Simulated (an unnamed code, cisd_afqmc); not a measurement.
System: C₂H₃F₃, charge 0, singlet. C2H3F3 (1,1,1-trifluoroethane, SMILES CC(F)(F)F).
B3LYP-D3(BJ)/def2-TZVP minimum from the unnamed code:
```xyz
8

C      1.4528    -0.2629     0.0397
C     -0.0242     0.0044    -0.0007
F     -0.6487    -0.7640    -0.9188
F     -0.2935     1.2903    -0.3127
F     -0.6123    -0.2450     1.1891
H      1.6222    -1.3074     0.2939
H      1.9133     0.3760     0.7906
H      1.8835    -0.0493    -0.9367
```

Wanted: enthalpy of formation at 298 K (by atomisation, with harmonic B3LYP-D3(BJ) thermal terms and the atoms' measured values of the G2/97 table; no spin-orbit terms), in kcal/mol. Open shells are spin-unrestricted; no spin-orbit coupling. Cores are frozen in correlated methods. Rows without X2C or -DK are non-relativistic. AFQMC/CISD: phaseless, guided by CISD from CCSD amplitudes; bars are statistical, one sigma. Outlying blocks are dropped, and bars are widened where a walk drifts. Over all cases where full CI ran beside it in this data, AFQMC minus full CI had a median of +0.1 mEh and passed +0.4 mEh in a tenth of the cases. CBS(X,Y): correlation extrapolated as X^-3, Hartree-Fock from the larger set. A bracket is a step between two methods taken in the basis named. Functionals run without relativity, which enters their misses. '+ core + X2C': CCSD(T) terms for core correlation (cc-pwCVTZ) and scalar relativity (cc-pVTZ-DK). Where a partner has so few electrons that a lower coupled-cluster level is exact, that level stands in.

Measured: -178.0 kcal/mol, -744.6 kJ/mol (CRC Handbook, as tabulated in the package chemicals); atomic spin-orbit terms, which the calculations lack, would raise the computed values.

| level | program | enthalpy of formation at 298 K (kcal/mol) | error against that value |
|---|---|---|---|
| r2SCAN/def2-TZVPD | unnamed code | -183.9 | -5.9 |
| wB97X-V/def2-TZVPD | unnamed code | -181.9 | -3.9 |
| CCSD(T)/cc-pVDZ | unnamed code | -119.8 | 58.2 |
| CCSD(T)/cc-pVQZ | unnamed code | -172.5 | 5.5 |
| CCSDT(Q)/cc-pVDZ | unnamed code | -120.5 | 57.5 |
| AFQMC/CISD/cc-pVTZ | cisd_afqmc | -161.4 ± 0.3 | 16.6 |
| CCSD(T)/CBS(cc-pVTZ,cc-pVQZ) + [AFQMC/CISD - CCSD(T)]/cc-pVTZ + core + X2C | unnamed code + cisd_afqmc | -181.8 ± 0.3 | -3.8 |
| CCSD(T)/CBS(cc-pVTZ,cc-pVQZ) + [CCSDT(Q) - CCSD(T)]/cc-pVDZ + core + X2C | unnamed code | -182.5 | -4.5 |

The highest level lies far from the tabulated value, which was not checked at its source: missing terms or a fault of the table are possible.
